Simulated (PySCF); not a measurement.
A species of formula C4H12N2OSi has this rotational fingerprint, computed with PBE0/pcSseg-1 in PySCF (dipole) on a GFN2-xTB geometry, gas phase:

- Rotational constants: A = 2362, B = 1576, C = 1165 MHz
- Dipole components: |μa| = 0.39 D, |μb| = 0.31 D, |μc| = 0.31 D
- Inertial defect: -100.87 u·Å²
- κ: -0.31

Problem. Which structure is it? (One computed conformer of each.)
A. `[NH2:1][Si@@H:2]1[CH2:3][NH:4][CH2:5][CH2:6][CH2:7][O:8]1` with H–N1–Si2–C3 159° and -67°, N1–Si2–C3–N4 -67°, Si2–C3–N4–C5 -73°, C3–N4–C5–C6 75°, N4–C5–C6–C7 -74°
B. `[CH3:1]/[CH:2]=[N:3]/[Si@@H:4]([NH2:5])[O:6][CH2:7][CH3:8]` with C2–N3–Si4–N5 -125°, N3–Si4–N5–H -63° and 68°, N3–Si4–O6–C7 -173°, Si4–O6–C7–C8 157°
C. `[CH3:1][C:2](=[O:3])[NH:4][SiH2:5][N:6]([CH3:7])[CH3:8]` with C1–C2–N4–Si5 -179°, C2–N4–Si5–N6 177°, N4–Si5–N6–C7 52°

Solution. A. It is N[Si@@H]1CNCCCO1, an asymmetric top, point group C1. The candidates at the same level (rigid rotor, commonest isotopes):

| SMILES | A (MHz) | B (MHz) | C (MHz) | μa (D) | μb (D) | μc (D) | Δ (u·Å²) | point group | rotor |
| --- | --- | --- | --- | --- | --- | --- | --- | --- | --- |
| CC(=O)N[SiH2]N(C)C | 4140 | 844.2 | 738.5 | 1.54 | 3.50 | 0.66 | -36.43 | C1 | near-prolate asymmetric top |
| N[Si@@H]1CNCCCO1 | 2362 | 1576 | 1165 | 0.39 | 0.31 | 0.31 | -100.87 | C1 | asymmetric top |
| C/C=N/[Si@@H](N)OCC | 2434 | 915.4 | 721.9 | 0.09 | 0.83 | 1.20 | -59.71 | C1 | asymmetric top |

`C/C=N/[Si@@H](N)OCC` has B 42 % too low; `CC(=O)N[SiH2]N(C)C` has A 75 % too high. No structure here is proved a minimum.

Run times: 3 timed runs behind this (PBE0/pcSseg-1 NMR shielding; inputs of 20 atoms) took 32 to 51 s of wall time each, on one thread of Arm Neoverse V1 or Arm Neoverse V2. The hosts were shared with other jobs, which can slow a run.
